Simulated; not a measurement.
Input for the program:
Input:
```yaml
crystal:
  periodic: [false, false, false]
  atoms:
    - {symbol: C, position_ang: [0.00140388, -0.01899720, 0.10918779]}
    - {symbol: C, position_ang: [0.01684836, -0.22799011, 1.31038999]}
    - {symbol: C, position_ang: [-0.01571971, 0.21271738, -1.22260886]}
    - {symbol: H, position_ang: [0.03012627, -0.40766541, 2.34308704]}
    - {symbol: H, position_ang: [1.26607490, 0.25968507, -2.00969911]}
    - {symbol: H, position_ang: [-0.94516933, 0.36701923, -1.74008438]}
basis:
  gaussian:
    orbitals: def2-SVP
correlation: {method: sc_nevpt2, electrons: all, active_space: {window: {electrons: 3, orbitals: 3}}}
magnetization: {spin_polarized: false, initial_magnetization: 1}
```

Task: Estimate the number of basis functions that SC-NEVPT2/def2-SVP, CASSCF(3,3) returns for this input.

Result: 57

Task: What total energy does SC-NEVPT2/def2-SVP, CASSCF(3,3) give?

Result: -115.4784 Eh
